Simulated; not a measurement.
Abridged output of a molecular run:

```
Functional definition: HF
1127 factors; integrals over basis functions are off by at most 1.3e-3 eV
mean field evaluation 1: about -12271.5079 eV, gradient 4.0e1 eV
mean field evaluation 2: about -12271.6783 eV, gradient 4.0e1 eV
mean field evaluation 4: about -12275.2740 eV, gradient 4.3e0 eV
mean field evaluation 8: about -12275.3397 eV, gradient 2.5e-1 eV
mean field -12275.34003589 eV, -451.1104257947 hartree, gradient 2.4e-6 eV, S^2 0.000000; 0 other end points of the search recorded, 0 dependent functions left out
7 core orbitals not correlated: weight in the atoms' cores, before any rotation towards them, 1.000 or more for the frozen orbitals, at most 0.000 for the correlated occupied ones
reference -12275.34003589 eV, -451.1104257947 hartree; 20, 20 occupied and 86, 86 virtual orbitals, 1127 factors
second order -28.99600873 eV of doubles, -0.00000000 eV of singles
cycle   1  -29.13343675 eV  change   -1.4e-1 eV  update   1.2e-1
cycle   2  -29.76769131 eV  change   -6.3e-1 eV  update   3.5e-2
cycle   3  -29.94429970 eV  change   -1.8e-1 eV  update   1.8e-2
cycle   4  -29.94044490 eV  change    3.9e-3 eV  update   4.1e-3
cycle   5  -29.93849650 eV  change    1.9e-3 eV  update   1.9e-3
cycle   6  -29.93953880 eV  change   -1.0e-3 eV  update   5.2e-4
cycle   7  -29.93937662 eV  change    1.6e-4 eV  update   2.1e-4
cycle   8  -29.93923032 eV  change    1.5e-4 eV  update   7.2e-5
cycle   9  -29.93923449 eV  change   -4.2e-6 eV  update   2.9e-5
perturbative correction -0.83273353 eV, -0.0306023928 hartree
Total energy: -12306.11200391 eV, -452.2412747615 hartree
```

Its atoms:

```xyz
10

F     1.0574   -1.4057    1.6471
C     0.5690   -0.6803    0.6680
C     0.8913   -0.4890   -0.6053
C    -0.2502    0.4891   -0.8387
C    -0.6063    0.2506    0.6471
F    -0.5251    1.3358    1.4457
F    -1.8153   -0.3053    0.8736
H     1.6657   -0.8707   -1.2542
H     0.0412    1.5183   -1.0544
H    -1.0277    0.1572   -1.5289
```

Which basis set was used?
A. def2-SVP
B. def2-TZVPPD
C. def2-TZVPP
D. def2-QZVPP

A. It gives 113 functions.

Write the keys of the input that set method, charge and spin (a neutral closed shell needs none for the last two).


```yaml
correlation: {method: ccsd_t}
```

Wall-clock times of runs on this molecule (10 atoms): CCSD(T)/def2-SVP single point, 12 s; CCSD(T)/def2-TZVPP single point, 5.6 min. They ran on 4 threads of Arm Neoverse V1. The hosts were shared, and the program was a development build.
